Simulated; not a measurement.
A set of 12 reactions (atomization), with CCSD(T)/CBS values in kJ/mol:

```csv
reaction,ΔE
`[TeH]C1=NC1` → 2 C• + 3 H• + N• + Te•,2494.5
`Clc1cccc2ccccc12` → 10 C• + Cl• + 7 H•,8933.2
`[CH3][In]([F])[SiH3]` → C• + F• + 6 H• + In• + Si•,3117.6
`FC[NH][AlH][SH]` → Al• + C• + F• + 5 H• + N• + S•,3430.6
`N[CH2][GeH2][OH]` → C• + Ge• + 7 H• + N• + O•,3711.5
`[CH3][Ge][F]` → C• + F• + Ge• + 3 H•,2106.1
`BCB(B)F` → 3 B• + C• + F• + 6 H•,4116.3
`C=C[Si](N)F`• → 2 C• + F• + 5 H• + N• + Si•,3903.8
`C=CCC(F)S` → 4 C• + F• + 7 H• + S•,5106.7
`N=C1OC1N` → 2 C• + 4 H• + 2 N• + O•,3586.1
`CC[B]Br`• → B• + Br• + 2 C• + 5 H•,3241.3
`FC1OC1(F)F` → 2 C• + 3 F• + H• + O•,2882.7
```

Isolated molecules relaxed with PBE0-D4/def2-TZVP; ΔE leaves out vibrations. CCSD(T)/CBS is the MP2 limit (def2-TZVPP, def2-QZVPP) plus CCSD(T) − MP2 in def2-TZVPP, frozen cores. This one scheme is used for every species, atoms too. Functionals use def2-TZVPP. B3LYP here is the variant with VWN-RPA as its local correlation; programs differ in this. No spin–orbit coupling; open shells (•) take unrestricted orbitals. Spin–orbit coupling would lower the free atoms: a little for Al, B, C, Cl, F, O, S, Si; clearly for Br, Ge; strongly for In, Te. def2 core potentials past Kr. For Br, Ge, In, Te outer-core shells are correlated without core-valence functions, so the limit isn't a true one: a few kJ/mol of doubt a bond, and 10 to 20 or more in all where bonds break to atoms. Scalar relativity is left out up to krypton. Each species was taken in one conformer, which may not be the lowest.

(1) Give the mean, mean absolute and largest difference (level minus CCSD(T)/CBS, kJ/mol) for: r2SCAN-D4, PBE0-D4, B3LYP-D4, B2PLYP, PBE, r2SCAN, B3LYP, MP2/def2-TZVPP, SCS-MP2/def2-TZVPP, CCSD/def2-TZVPP, HF/def2-QZVPP, HF/CBS(def2), MP2/CBS(def2), CCSD/CBS(def2). (Best estimate.)

The largest T1 diagnostic in the set is 0.023, for `C=C[Si](N)F`• (customary mark 0.045).

CCSD(T)/CBS is a level of theory with its own doubt, and the functionals carry their triple-zeta basis error, so these figures describe this set and don't rank the functionals.

## Answers

(1) The calculation gave: 
| level | mean | mean absolute | largest |
| --- | --- | --- | --- |
| r2SCAN-D4 | 27.0 | 34.8 | 132.3 |
| PBE0-D4 | 35.1 | 54.5 | 236.3 |
| B3LYP-D4 | 7.0 | 22.3 | 54.0 |
| B2PLYP | -32.1 | 33.6 | -61.9 |
| PBE | 105.8 | 110.3 | 365.3 |
| r2SCAN | 21.8 | 31.9 | 114.8 |
| B3LYP | -26.4 | 32.9 | -61.7 |
| MP2/def2-TZVPP | -13.6 | 42.8 | 108.1 |
| SCS-MP2/def2-TZVPP | -52.6 | 52.6 | -76.8 |
| CCSD/def2-TZVPP | -173.9 | 173.9 | -407.9 |
| HF/def2-QZVPP | -1097.4 | 1097.4 | -2329.0 |
| HF/CBS(def2) | -1096.6 | 1096.6 | -2327.9 |
| MP2/CBS(def2) | 90.4 | 90.4 | 321.6 |
| CCSD/CBS(def2) | -69.9 | 69.9 | -194.4 |

Wall times of runs on species here (6 to 18 atoms): PBE0-D4/def2-TZVPP single point (12 runs), 1.6 to 22 s each on 2 to 4 threads, plus one NVIDIA H100 GPU for 2 of the runs; B3LYP-D4/def2-TZVPP single point (12 runs), 1.8 to 18 s each on 2 to 4 threads, plus one NVIDIA H100 GPU for 2 of the runs; r2SCAN-D4/def2-TZVPP single point (12 runs), 2.1 to 20 s each on 2 to 4 threads, plus one NVIDIA H100 GPU for 2 of the runs; PBE0-D4/def2-TZVP relaxation (12 runs), 11 s to 1.8 min each on 2 to 4 threads, plus one NVIDIA H100 GPU for 2 of the runs; CCSD(T)/def2-TZVPP single point (12 runs), 4.6 s to 20 min each on 2 to 4 threads, plus one NVIDIA H100 GPU for 2 of the runs; PBE0-D4/def2-TZVP vibrational analysis (9 runs), 39 s to 3.6 min each on 2 to 4 threads. They ran on various AMD EPYC, Arm Neoverse and Intel Xeon processors (where recorded). Some hosts and some GPUs were shared, and the program was a development build.
